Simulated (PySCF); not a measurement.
An unknown is described by computed data only.

Elements present: C, H, N and O. Monoisotopic mass: 103.0633 u.

| Quantity | Value |
| --- | --- |
| UV, strongest line | among the 10 lowest singlet transitions: S10 at 7.65 eV (162 nm, f = 0.180) [TDDFT B3LYP/def2-SVPD] |
| Dipole | 4.03 D [B3LYP/def2-SVPD] |
| Polarisability | 68.3 au [B3LYP/def2-SVPD] |
| 13C NMR | chemical shifts (computed TMS as zero) by class: 153.8 (1 C), 70.6 (1 C), 68.2 (1 C), 18.0 (1 C) ppm [GIAO KT3/pcSseg-1] |
| Couplings | largest of the computed one-bond spin–spin couplings (means over like bonds): 13C–1H +148.0 (×2), 13C–1H +143.8 (×2), 13C–1H +133.5 (×3), 15N–1H -98.6, 15N–1H -96.6, 13C–13C +58.3, 13C–13C +42.0, 17O–13C +27.9 Hz [B3LYP/pcJ-1, spin–dipole term left out for some pairs] |
| NMR, other nuclei | isotropic shieldings of nuclei other than C and H, by class: 156 (1 N), -32 (1 O), 277 (1 O) ppm [GIAO KT3/pcSseg-1] |
| Rotational structure | rotational constants A, B, C: 7.706, 1.230, 1.082 GHz [PBE0-D3(BJ)/def2-SVP] |
| 1H NMR | chemical shifts (computed TMS as zero) by class: 5.95 (1 H), 4.16 (1 H), 3.62 (2 H), 3.39 (2 H), 1.25 (3 H) ppm [GIAO KT3/pcSseg-1] |

Electronic properties: PySCF, gas phase, density fitting. Levels stand in brackets. Isolated species at its PBE0-D3(BJ)/def2-SVP geometry (one conformer only). Each NMR value is the plain mean over a class of atoms that symmetry, rotation or inversion makes alike.

Problem. Which formula fits the mass and the elements?

Solution. C4H9NO2 (calculated 103.0633). No other formula that holds each of these elements comes within 0.0003 u with a fitting electron parity and a possible valence count.

Problem. What is the compound? Reason from the data.

Solution. Numbering: `[CH3:1][CH2:2][O:3][CH2:4][C:5]([NH2:6])=[O:7]`. Its formula, C4H9NO2, gives 1 degree of unsaturation: 0 rings and 1 π bond in the structure found. 4 carbons fall into 4 classes; from least to most shielded: amide carbonyl carbon [C5] (153.8 ppm), sp3 carbon bound to oxygen [C4] (70.6 ppm), sp3 carbon bound to oxygen [C2] (68.2 ppm), methyl carbon [C1] (18.0 ppm). Hydrogen classes from least to most shielded: 1 H on an amide nitrogen, N6 (5.95 ppm), 1 H on an amide nitrogen, N6 (4.16 ppm), 2 H on an sp3 carbon bound to oxygen, C4 (3.62 ppm), 2 H on an sp3 carbon bound to oxygen, C2 (3.39 ppm), 3 H on a methyl carbon, C1 (1.25 ppm). The other shieldings belong to: 156 ppm, amide nitrogen [N6]; -32 ppm, amide oxygen [O7]; 277 ppm, ether oxygen [O3]. The couplings run between: +148.0 Hz, sp3 carbon bound to oxygen [C4] and its hydrogen (with 1 like pair); +143.8 Hz, sp3 carbon bound to oxygen [C2] and its hydrogen (with 1 like pair); +133.5 Hz, methyl carbon [C1] and its hydrogen (with 2 like pairs); -98.6 Hz, amide nitrogen [N6] and its hydrogen; -96.6 Hz, amide nitrogen [N6] and its hydrogen; +58.3 Hz, sp3 carbon bound to oxygen [C4] and amide carbonyl carbon [C5]; +42.0 Hz, methyl carbon [C1] and sp3 carbon bound to oxygen [C2]; +27.9 Hz, amide oxygen [O7] and amide carbonyl carbon [C5]. The optimised geometry has point group Cs and is an asymmetric top. Structure: `CCOCC(N)=O` (2-ethoxyacetamide). Computed isomers that give other values at the same levels: `CNC(=O)COC` (rotational constant A: 4.288 GHz; this holds for the one conformer computed); `CC(C)(C)[N+](=O)[O-]` (static isotropic polarisability: 66.5 au); `CCCC[N+](=O)[O-]` (rotational constant A: 4.372 GHz; this holds for the one conformer computed). The assignments are read from this structure; whether some other isomer fits the data as well wasn't checked.

Shape of the structure used: `[CH3:1][CH2:2][O:3][CH2:4][C:5]([NH2:6])=[O:7]`: C1–C2–O3–C4 -179°, C2–O3–C4–C5 180°, O3–C4–C5–N6 0°, H–N6–C5–C4 0°, H–N6–C5–C4 180°.

Wall time of the runs with 16 atoms in the input: KT3/pcSseg-1 NMR shielding, 25 s; PBE0-D3(BJ)/def2-SVP geometry optimisation (3 runs), 38 to 57 s each; B3LYP/pcJ-1 indirect spin-spin coupling, 67 s; TDDFT B3LYP/def2-SVPD (2 runs), 32 s to 3.8 min each. They ran on one thread of Arm Neoverse V1 or Intel Xeon Platinum 8559C (where recorded). This isn't a like-for-like benchmark. Some hosts were shared with other jobs, which can slow a run.
